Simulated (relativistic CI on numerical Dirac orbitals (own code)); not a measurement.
# Energy levels of Ra XXII

Calculated at this level of theory: Dirac-Coulomb-Breit CI, KLI orbitals optimised for each configuration, QED by a radiative potential, unscaled Slater integrals (own radial code, finite nucleus).

CI space (outside the closed core [Kr] 4d10): 4f¹⁴5s²5p⁵, 4f¹⁴5s5p⁶, 4f¹⁴5s²5p⁴5d, 4f¹⁴5s5p⁵5d, 4f¹⁴5s²5p⁴5f, 4f¹³5s²5p⁶, 4f¹⁴5s5p⁵5f, 4f¹⁴5s²5p⁴5g, 4f¹⁴5s²5p⁴6s, 4f¹⁴5p⁶5d, 4f¹⁴5s5p⁴5d², 4f¹⁴5s5p⁵5g, 4f¹⁴5p⁵5d², 4f¹⁴5p⁴5d³, 4f¹⁴5p⁴5d²5f, 4f¹³5p⁶5d². Double excitations out of closed p, d and f shells are left out; levels of such configurations are missing from the list, as are those of other unlisted configurations, and high levels can miss mixing partners. These lack a partner that the ground configuration has and come out too high: 4f¹⁴5s²5p⁴5g, 4f¹⁴5s²5p⁴6s.

The lowest level is 4f¹⁴5s²5p⁵ ²P°3/2, with 100 % of that term; Hund's rules for 4f¹⁴5s²5p⁵ give ²P° with J = 3/2, in agreement.

| No. | Configuration | Term | J | E (cm⁻¹) | % | Next component (%) | Lifetime (s) | jj configuration (%) |
| --- | --- | --- | --- | --- | --- | --- | --- | --- |
| 1 | 4f¹⁴5s²5p⁵ | ²P° | 3/2 | 0 | 100 |  |  | 5p3/2^3 (100) |
| 2 | 4f¹⁴5s²5p⁵ | ²P° | 1/2 | 381330 | 99 |  | 9.40e-07 | 5p1/2 5p3/2^4 (99) |
| 3 | 4f¹⁴5s²5p⁴5d | ⁴D | 3/2 | 685492 | 38 | 32 ²D | 7.01e-10 | 5p3/2^2 5d3/2 (99) |
| 4 | 4f¹⁴5s²5p⁴5d | ⁴D | 5/2 | 694391 | 46 | 19 ²D | 4.24e-09 | 5p3/2^2 5d3/2 (91) |
| 5 | 4f¹⁴5s²5p⁴5d | ⁴P | 1/2 | 694658 | 44 | 28 ²P | 1.13e-10 | 5p3/2^2 5d3/2 (93) |
| 6 | 4f¹⁴5s²5p⁴5d | ⁴F | 7/2 | 707784 | 33 | 29 ²F | 1.04e-02 | 5p3/2^2 5d3/2 (96) |
| 7 | 4f¹⁴5s²5p⁴5d | ²D | 3/2 | 747114 | 61 | 18 ⁴F | 1.98e-08 | 5p3/2^2 5d3/2 (93) |
| 8 | 4f¹⁴5s²5p⁴5d | ²P | 1/2 | 754876 | 44 | 22 ²S | 1.37e-10 | 5p3/2^2 5d5/2 (78) |
| 9 | 4f¹⁴5s²5p⁴5d | ²F | 7/2 | 755374 | 49 | 40 ⁴D | 2.46e-04 | 5p3/2^2 5d5/2 (95) |
| 10 | 4f¹⁴5s²5p⁴5d | ⁴F | 9/2 | 760521 | 70 | 30 ²G | 5.70e-04 | 5p3/2^2 5d5/2 (99) |
| 11 | 4f¹⁴5s²5p⁴5d | ²D | 5/2 | 821130 | 51 | 23 ⁴P | 1.90e-09 | 5p3/2^2 5d5/2 (99) |
| 12 | 4f¹⁴5s²5p⁴5d | ²D | 3/2 | 845813 | 36 | 30 ²P | 3.48e-12 | 5p3/2^2 5d5/2 (88) |
| 13 | 4f¹⁴5s²5p⁴5d | ²D | 5/2 | 859858 | 42 | 23 ²F | 2.57e-12 | 5p3/2^2 5d5/2 (84) |
| 14 | 4f¹⁴5s5p⁶ | ²S | 1/2 | 886498 | 63 | 24 4f¹⁴5s²5p⁴5d ⁴P | 3.05e-12 | 5s (63) |
| 15 | 4f¹⁴5s²5p⁴5d | ⁴D | 1/2 | 1043622 | 79 | 17 ²P | 2.70e-10 | 5p1/2 5p3/2^3 5d3/2 (96) |
| 16 | 4f¹⁴5s²5p⁴5d | ⁴D | 3/2 | 1065153 | 36 | 27 ⁴F | 1.58e-09 | 5p1/2 5p3/2^3 5d3/2 (93) |
| 17 | 4f¹⁴5s²5p⁴5d | ⁴F | 5/2 | 1086297 | 45 | 37 ²F | 3.57e-11 | 5p1/2 5p3/2^3 5d3/2 (98) |
| 18 | 4f¹⁴5s²5p⁴5d | ²G | 7/2 | 1091646 | 59 | 24 ²F | 1.74e-06 | 5p1/2 5p3/2^3 5d3/2 (99) |
| 19 | 4f¹⁴5s²5p⁴5d | ⁴D | 7/2 | 1124641 | 42 | 39 ⁴F | 1.03e-06 | 5p1/2 5p3/2^3 5d5/2 (99) |
| 20 | 4f¹⁴5s²5p⁴5d | ²P | 3/2 | 1142082 | 51 | 27 ⁴P | 6.91e-11 | 5p1/2 5p3/2^3 5d5/2 (97) |
| 21 | 4f¹⁴5s²5p⁴5d | ²F | 5/2 | 1151166 | 49 | 22 ⁴P | 3.25e-09 | 5p1/2 5p3/2^3 5d5/2 (98) |
| 22 | 4f¹⁴5s²5p⁴5d | ²G | 9/2 | 1153584 | 69 | 30 ⁴F | 1.67e-06 | 5p1/2 5p3/2^3 5d5/2 (99) |
| 23 | 4f¹⁴5s²5p⁴5d | ²D | 5/2 | 1164368 | 59 | 28 ⁴P | 3.92e-12 | 5p1/2 5p3/2^3 5d5/2 (81) |
| 24 | 4f¹⁴5s²5p⁴5d | ²S | 1/2 | 1168941 | 47 | 21 ⁴P | 6.65e-13 | 5p1/2 5p3/2^3 5d3/2 (82) |
| 25 | 4f¹⁴5s²5p⁴5d | ²P | 3/2 | 1174026 | 58 | 18 ²D | 8.51e-13 | 5p1/2 5p3/2^3 5d3/2 (85) |
| 26 | 4f¹⁴5s²5p⁴5d | ²D | 5/2 | 1176421 | 57 | 34 ²F | 9.22e-13 | 5p1/2 5p3/2^3 5d3/2 (77) |
| 27 | 4f¹⁴5s²5p⁴5d | ²F | 7/2 | 1185284 | 77 | 11 ⁴F | 1.44e-06 | 5p1/2 5p3/2^3 5d5/2 (99) |
| 28 | 4f¹⁴5s²5p⁴5d | ²D | 3/2 | 1258261 | 70 | 14 ⁴F | 1.76e-12 | 5p1/2 5p3/2^3 5d5/2 (80) |
| 29 | 4f¹⁴5s²5p⁴5d | ²P | 1/2 | 1293277 | 77 | 20 ²S | 9.99e-13 | 5p1/2 5p3/2^3 5d5/2 (87) |
| 30 | 4f¹³5s²5p⁶ | ²F° | 7/2 | 1379538 | 100 |  | 1.80e-08 | 4f7/2^7 (100) |
| 31 | 4f¹³5s²5p⁶ | ²F° | 5/2 | 1445407 | 100 |  | 4.51e-09 | 4f5/2^5 4f7/2^8 (100) |
| 32 | 4f¹⁴5s5p⁵5d | ⁴P° | 1/2 | 1545037 | 90 | 8 ⁴D° | 4.80e-12 | 5s 5p3/2^3 5d3/2 (96) |
| 33 | 4f¹⁴5s²5p⁴5d | ²D | 3/2 | 1545227 | 59 | 19 ⁴F | 9.28e-13 | 5p3/2^4 5d3/2 (92) |
| 34 | 4f¹⁴5s5p⁵5d | ⁴F° | 5/2 | 1555731 | 31 | 26 ⁴D° | 1.96e-11 | 5s 5p3/2^3 5d3/2 (75) |
| 35 | 4f¹⁴5s5p⁵5d | ⁴P° | 3/2 | 1555755 | 45 | 34 ⁴D° | 7.47e-12 | 5s 5p3/2^3 5d3/2 (85) |
| 36 | 4f¹⁴5s²5p⁴5d | ²D | 5/2 | 1556265 | 43 | 18 ²F | 1.04e-09 | 5p3/2^4 5d5/2 (98) |
| 37 | 4f¹⁴5s5p⁵5d | ⁴F° | 7/2 | 1559440 | 51 | 19 ²F° | 1.46e-11 | 5s 5p3/2^3 5d3/2 (70) |
| 38 | 4f¹⁴5s5p⁵5d | ⁴F° | 9/2 | 1594091 | 75 | 17 4f¹⁴5s²5p⁴5f ⁴F° | 1.48e-11 | 5s 5p3/2^3 5d5/2 (75) |
| 39 | 4f¹⁴5s5p⁵5d | ⁴P° | 3/2 | 1594417 | 29 | 26 ²D° | 5.61e-12 | 5s 5p3/2^3 5d3/2 (49) |
| 40 | 4f¹⁴5s5p⁵5d | ²F° | 5/2 | 1605988 | 28 | 26 ⁴D° | 4.75e-12 | 5s 5p3/2^3 5d3/2 (57) |
| 41 | 4f¹⁴5s5p⁵5d | ²P° | 1/2 | 1606368 | 35 | 25 ⁴D° | 7.22e-12 | 5s 5p3/2^3 5d3/2 (62) |
| 42 | 4f¹⁴5s²5p⁴6s | ⁴P | 5/2 | 1615233 | 71 | 29 ²D | 7.86e-12 | 5p3/2^2 6s (100) |
| 43 | 4f¹⁴5s²5p⁴6s | ²P | 3/2 | 1627595 | 57 | 31 ²D | 1.17e-12 | 5p3/2^2 6s (100) |
| 44 | 4f¹⁴5s5p⁵5d | ²D° | 5/2 | 1650277 | 41 | 35 ⁴P° | 3.66e-12 | 5s 5p3/2^3 5d5/2 (78) |
| 45 | 4f¹⁴5s5p⁵5d | ⁴D° | 7/2 | 1652504 | 51 | 33 ²F° | 7.00e-12 | 5s 5p3/2^3 5d5/2 (81) |
| 46 | 4f¹⁴5s5p⁵5d | ²P° | 3/2 | 1660892 | 23 | 21 4f¹⁴5s²5p⁴5f ²P° | 7.91e-12 | 5p3/2^2 5f7/2 (53) |
| 47 | 4f¹⁴5s²5p⁴6s | ²S | 1/2 | 1663064 | 62 | 26 ⁴P | 2.36e-12 | 5p3/2^2 6s (100) |
| 48 | 4f¹⁴5s5p⁵5d | ²F° | 7/2 | 1674204 | 36 | 28 4f¹⁴5s²5p⁴5f ⁴F° | 1.91e-12 | 5p3/2^2 5f5/2 (43) |
| 49 | 4f¹⁴5s²5p⁴5f | ²G° | 9/2 | 1677148 | 43 | 32 ²H° | 1.89e-12 | 5p3/2^2 5f5/2 (97) |
| 50 | 4f¹⁴5s²5p⁴5f | ⁴G° | 11/2 | 1679508 | 69 | 31 ²H° | 2.12e-12 | 5p3/2^2 5f7/2 (100) |
| 51 | 4f¹⁴5s5p⁵5d | ²D° | 5/2 | 1690309 | 31 | 20 4f¹⁴5s²5p⁴5f ⁴D° | 2.26e-12 | 5p3/2^2 5f5/2 (35) |
| 52 | 4f¹⁴5s5p⁵5d | ²P° | 1/2 | 1698035 | 53 | 33 4f¹⁴5s²5p⁴5f ⁴D° | 1.04e-12 | 5p3/2^2 5f5/2 (45) |
| 53 | 4f¹⁴5s²5p⁴5f | ²G° | 9/2 | 1699293 | 34 | 31 ⁴F° | 1.43e-12 | 5p3/2^2 5f7/2 (76) |
| 54 | 4f¹⁴5s²5p⁴5f | ²F° | 7/2 | 1711368 | 28 | 26 4f¹⁴5s5p⁵5d ²F° | 2.55e-12 | 5p3/2^2 5f5/2 (42) |
| 55 | 4f¹⁴5s²5p⁴5f | ²F° | 5/2 | 1711736 | 30 | 20 4f¹⁴5s5p⁵5d ²D° | 1.32e-12 | 5p3/2^2 5f5/2 (38) |
| 56 | 4f¹⁴5s5p⁵5d | ²D° | 3/2 | 1713038 | 30 | 30 ²P° | 1.16e-12 | 5s 5p3/2^3 5d5/2 (33) |
| 57 | 4f¹⁴5s²5p⁴5f | ²D° | 3/2 | 1716785 | 28 | 24 4f¹⁴5s5p⁵5d ²D° | 1.09e-12 | 5p3/2^2 5f5/2 (41) |
| 58 | 4f¹⁴5s²5p⁴5f | ²F° | 7/2 | 1728865 | 39 | 16 ²G° | 1.46e-12 | 5p3/2^2 5f7/2 (76) |
| 59 | 4f¹⁴5s²5p⁴5f | ²F° | 5/2 | 1736952 | 47 | 21 ²D° | 1.58e-12 | 5p3/2^2 5f5/2 (73) |
| 60 | 4f¹⁴5s²5p⁴5f | ²F° | 7/2 | 1758488 | 43 | 16 4f¹⁴5s5p⁵5d ²F° | 1.29e-12 | 5p3/2^2 5f7/2 (68) |
| 61 | 4f¹⁴5s5p⁵5d | ²F° | 5/2 | 1763172 | 24 | 22 ²D° | 1.07e-12 | 5s 5p3/2^3 5d5/2 (55) |
| 62 | 4f¹⁴5s5p⁵5d | ⁴D° | 1/2 | 1773218 | 41 | 37 ²P° | 1.28e-12 | 5s 5p3/2^3 5d5/2 (65) |
| 63 | 4f¹⁴5s5p⁵5d | ²P° | 3/2 | 1806656 | 29 | 23 ⁴D° | 1.00e-12 | 5s 5p3/2^3 5d5/2 (61) |
| 64 | 4f¹⁴5s5p⁵5d | ⁴F° | 3/2 | 1925278 | 44 | 22 ²D° | 7.11e-12 | 5s 5p1/2 5p3/2^4 5d3/2 (69) |
| 65 | 4f¹⁴5s5p⁵5d | ⁴F° | 5/2 | 1965801 | 29 | 22 ²F° | 5.43e-12 | 5s 5p1/2 5p3/2^4 5d3/2 (49) |
| 66 | 4f¹⁴5s²5p⁴6s | ⁴P | 3/2 | 1994063 | 86 | 12 ²P | 8.80e-12 | 5p1/2 5p3/2^3 6s (100) |
| 67 | 4f¹⁴5s5p⁵5d | ⁴P° | 5/2 | 2002203 | 30 | 19 ²D° | 5.00e-12 | 5s 5p1/2 5p3/2^4 5d5/2 (63) |
| 68 | 4f¹⁴5s²5p⁴6s | ²P | 1/2 | 2005057 | 66 | 34 ⁴P | 1.34e-12 | 5p1/2 5p3/2^3 6s (100) |
| 69 | 4f¹⁴5s²5p⁴5f | ²P° | 1/2 | 2010454 | 39 | 29 4f¹⁴5s5p⁵5d ²P° | 1.38e-12 | 5p1/2 5p3/2^3 5f5/2 (59) |
| 70 | 4f¹⁴5s²5p⁴5f | ²P° | 3/2 | 2010661 | 28 | 25 4f¹⁴5s5p⁵5d ²P° | 1.85e-12 | 5p1/2 5p3/2^3 5f5/2 (27) |

Energies count from the lowest computed level; ° marks odd parity; lifetimes are radiative, by E1, M1, E2, M2, E3 decay to levels of this space only. Filled j subshells are mostly left out of the jj labels.

The mean weight of the leading LS term, summed over parents, in these 70 levels is 51 %, and that of the leading jj configuration (from the same eigenvectors) 79 %, so jj coupling describes them better and the LS labels are nominal.

At this charge energies of transitions that change n are usually good to better than 1 %, and those within a shell (Δn = 0) to a few per cent.

LS names give the leading component of a level, which can be under half, so a name can repeat, a term be missing and a line seem to break the LS rules.

Time and hardware: the calculation behind this took 3.3 s on one thread of Arm Neoverse N1. The host was shared with other jobs, which can slow a run.
